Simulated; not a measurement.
All-electron atom: Dy4+ in [Xe] 4f7.75 5d0.25 (fractional occupations, a model configuration).

All-electron calculation, scalar-relativistic Kohn-Sham, r2SCAN, spin-polarised, spherical densities, finite nucleus; open shells are filled with parallel spins first (spin-orbit coupling, left out, can overturn this in heavy ions); meta-GGA in the generalised Kohn-Sham scheme; Fermi nuclear charge, rms radius 5.2218 fm. Program: a radial shooting solver on a logarithmic mesh with Libxc functionals.

Energy parts (eV):
total: -330739.56
kinetic: 356799.36
electron-nucleus: -805946.06
Hartree: 125534.19
exchange-correlation: -7127.05

Orbitals (lengths in bohr, moments of r in powers of bohr; <r^-3> diverges for s and p1/2; r(max) is where P^2 peaks; r(90%) holds 90 % of the orbital's charge):
| orbital | occ. | eigenvalue (eV) | <r^-3> | <r> | r(max) | r(90%) |
|---|---|---|---|---|---|---|
| 1s up | 1 | -53784.60 | - | 0.02112 | 0.01338 | 0.0382 |
| 1s down | 1 | -53784.60 | - | 0.02112 | 0.01338 | 0.0382 |
| 2s up | 1 | -9025.939 | - | 0.08976 | 0.07601 | 0.139 |
| 2s down | 1 | -9025.916 | - | 0.08975 | 0.07601 | 0.139 |
| 2p up | 3 | -8011.605 | 12810 | 0.07947 | 0.06169 | 0.129 |
| 2p down | 3 | -8011.572 | 12810 | 0.07947 | 0.06169 | 0.129 |
| 3s up | 1 | -2064.630 | - | 0.2343 | 0.2152 | 0.344 |
| 3s down | 1 | -2061.039 | - | 0.2341 | 0.2151 | 0.343 |
| 3p up | 3 | -1751.660 | 2729 | 0.2333 | 0.2116 | 0.349 |
| 3p down | 3 | -1748.064 | 2738 | 0.2330 | 0.2114 | 0.349 |
| 3d up | 5 | -1348.558 | 363.7 | 0.2123 | 0.1733 | 0.330 |
| 3d down | 5 | -1345.770 | 364.9 | 0.2120 | 0.1731 | 0.330 |
| 4s up | 1 | -461.5127 | - | 0.5285 | 0.4937 | 0.758 |
| 4s down | 1 | -453.5848 | - | 0.5287 | 0.4936 | 0.758 |
| 4p up | 3 | -357.5622 | 614.1 | 0.5590 | 0.5152 | 0.812 |
| 4p down | 3 | -349.6709 | 612.0 | 0.5594 | 0.5150 | 0.812 |
| 4d up | 5 | -215.3343 | 69.49 | 0.6036 | 0.5331 | 0.904 |
| 4d down | 5 | -207.4587 | 69.06 | 0.6052 | 0.5328 | 0.907 |
| 4f up | 7 | -59.7518 | 10.54 | 0.7444 | 0.5269 | 1.24 |
| 4f down | 0.75 | -52.4105 | 10.16 | 0.7706 | 0.5295 | 1.30 |
| 5s up | 1 | -99.1907 | - | 1.236 | 1.126 | 1.77 |
| 5s down | 1 | -95.6862 | - | 1.260 | 1.141 | 1.80 |
| 5p up | 3 | -72.1927 | 96.50 | 1.404 | 1.258 | 2.03 |
| 5p down | 3 | -69.6155 | 89.67 | 1.432 | 1.278 | 2.07 |
| 5d up | 0.25 | -38.4324 | 7.214 | 1.851 | 1.588 | 2.74 |
| 5d down | 0 | -36.6934 | 6.821 | 1.879 | 1.620 | 2.78 |

The highest occupied level is 5d up at -38.432 eV. The spin density at the nucleus is 7.47 e/bohr^3 (1s 0.02, 2s -0.88, 3s -23.49, 4s 6.10, 5s 25.73). The electron density at the nucleus is 7.774e+05 e/bohr^3 (large components only).

Cost: the run behind this took 0.21 s of wall time on one thread (processor not recorded).
